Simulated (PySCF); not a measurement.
Someone meant to run CCSD/6-31G run with PySCF on C2H5S, charge -1, singlet, at a GFN2-xTB geometry.

Here is a job for PySCF.
```python
from pyscf import gto, scf, cc

mol = gto.Mole()
mol.atom = '''
C 
C  1 1.528301
S  2 1.822382 1 109.177506
H  3 1.351151 2 96.922439 1 104.702133
H  2 1.117017 1 107.360093 3 -110.366874
H  1 1.098869 2 108.435750 5 70.068365
H  1 1.096416 6 107.557171 2 -118.925764
H  1 1.107818 7 106.843576 6 114.350940
'''
mol.basis = '6-31g'
mol.charge = -1
mol.spin = 0
mol.verbose = 5
mol.build()

mf = scf.RHF(mol)
mf.kernel()

mycc = cc.CCSD(mf)
mycc.max_cycle = 3
mycc.kernel()
print('E(CCSD) = %.10f' % mycc.e_tot)
```

The log (banner, timings and long lists left out):

```
 -2.96862084e-01 -2.69013208e-01 -2.18550519e-01 -1.36930981e-01
 -3.40518692e-02  3.91648291e-01  4.38578838e-01  4.57608556e-01
  4.95730654e-01  5.08694865e-01  5.33152312e-01  6.20540676e-01
  7.46328976e-01  7.55646646e-01  7.77096713e-01  8.18437598e-01
  9.97044140e-01  1.01212519e+00  1.09436713e+00  1.12849384e+00
  1.17044374e+00  1.23318111e+00  1.31558866e+00  1.39244585e+00
  1.41176317e+00  1.43336105e+00  1.46286168e+00  1.54965595e+00
  1.85211465e+00]
E1 = -858.0789295459416  E2 = 283.63743414902706  Ecoul = 320.99299982140377  Exc = -37.35556567237671
cycle= 11 E= -475.981936952624  delta_E= -6.29e-11  |g|= 1.59e-06  |ddm|= 4.23e-05
  HOMO = -0.0340517574178107  LUMO = 0.391648400036292  gap/eV = 11.58389
  mo_energy =
[-9.17060465e+01 -1.10168362e+01 -1.09644997e+01 -8.72636051e+00
 -6.40889020e+00 -6.40658038e+00 -6.40422890e+00 -8.17757241e-01
 -7.23224007e-01 -5.41781993e-01 -3.69255312e-01 -3.61161836e-01
 -2.96861888e-01 -2.69013029e-01 -2.18550313e-01 -1.36930862e-01
 -3.40517574e-02  3.91648400e-01  4.38578944e-01  4.57608642e-01
  4.95730790e-01  5.08694926e-01  5.33152416e-01  6.20540853e-01
  7.46329085e-01  7.55646719e-01  7.77096816e-01  8.18437745e-01
  9.97044319e-01  1.01212531e+00  1.09436727e+00  1.12849400e+00
  1.17044394e+00  1.23318137e+00  1.31558886e+00  1.39244592e+00
  1.41176338e+00  1.43336129e+00  1.46286188e+00  1.54965612e+00
  1.85211478e+00]
E1 = -858.0789266755417  E2 = 283.6374312786231  Ecoul = 320.99299679891016  Exc = -37.35556552028703
Extra cycle  E= -475.981936952628  delta_E= -3.98e-12  |g|= 7.59e-07  |ddm|= 6.69e-06
converged SCF energy = -475.981936952628

******** <class 'pyscf.cc.ccsd.CCSD'> ********
CC2 = 0
CCSD nocc = 17, nmo = 41
max_cycle = 3
direct = 0
conv_tol = 1e-07
conv_tol_normt = 1e-05
diis_space = 6
diis_start_cycle = 0
diis_start_energy_diff = 1e+09
Init t2, MP2 energy = -476.224376651992  E_corr(MP2) -0.242439699363535
Init E_corr(CCSD) = -0.242439699363931
cycle = 1  E_corr(CCSD) = -0.265508674709056  dE = -0.0230689753  norm(t1,t2) = 0.0503082
cycle = 2  E_corr(CCSD) = -0.273956872618875  dE = -0.00844819791  norm(t1,t2) = 0.0178776
cycle = 3  E_corr(CCSD) = -0.277991021275077  dE = -0.00403414866  norm(t1,t2) = 0.0084244
CCSD not converged
E(CCSD) = -476.2599279739032  E_corr = -0.2779910212750773
E(CCSD) = -476.2599279739
```

### Question
What went wrong, and how is it mended?

### Answer
mycc.max_cycle is too small. The run doesn't converge: `CCSD not converged`. Mend: leave the default.
```diff
 mycc = cc.CCSD(mf)
-mycc.max_cycle = 3
 mycc.kernel()
```
The mended run converges to -476.26029 Eh.
